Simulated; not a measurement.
Reactions of CH$_{6}$NOSb, SMILES `C[O][SbH][NH2]`.

Gas-phase electronic energies from the program, PBE0-D4/def2-TZVP geometries. CCSD(T)/CBS adds triple-zeta CCSD(T) − MP2 to the extrapolated MP2 energy (def2 sets, frozen cores). This one scheme is used for every species. Elements past krypton have def2 core potentials. For Br, Ge, Sb outer-core shells are correlated without core-valence functions, which leaves a few kJ/mol of doubt a bond. Scalar relativity is left out up to krypton. Each species was taken in one conformer, which may not be the lowest.

Task: Order these by ΔE at CCSD(T)/CBS, lowest first. (An estimate is asked.)
A. `C[O][SbH][NH2]` + `[NH2][Al]([F])[Br]` → `C[NH][Al]([F])[Br]` + `[NH2][SbH][OH]`
B. `C[O][SbH][NH2]` + `CCC` → `C[O][SbH][CH](C)C` + NH₃
C. `C[O][SbH][NH2]` → `[NH2][SbH][CH2]O`
D. `C[O][SbH][NH2]` + H₂O → `[NH2][SbH][OH]` + CH₃OH
E. `C[O][SbH][NH2]` + `[CH3][GeH]([SiH3])[Cl]` → `C[O][SbH][SiH3]` + `[CH3][GeH]([NH2])[Cl]`
F. `C[O][SbH][NH2]` + NH₃ → `[NH2][SbH][NH2]` + CH₃OH

Result: E (-23.5 kJ/mol), A (-7.6 kJ/mol), D (+9.1 kJ/mol), B (+21.3 kJ/mol), F (+36.7 kJ/mol), C (+54.2 kJ/mol).

Largest T1 diagnostic: 0.014, for `[NH2][SbH][OH]`.

Wall times of runs on species here: PBE0-D4/def2-TZVP vibrational analysis (11 runs), 0.8 s to 3.1 min each. They ran on 2 to 4 threads of various AMD EPYC and Arm Neoverse processors (where recorded). Some shared hosts; development build.
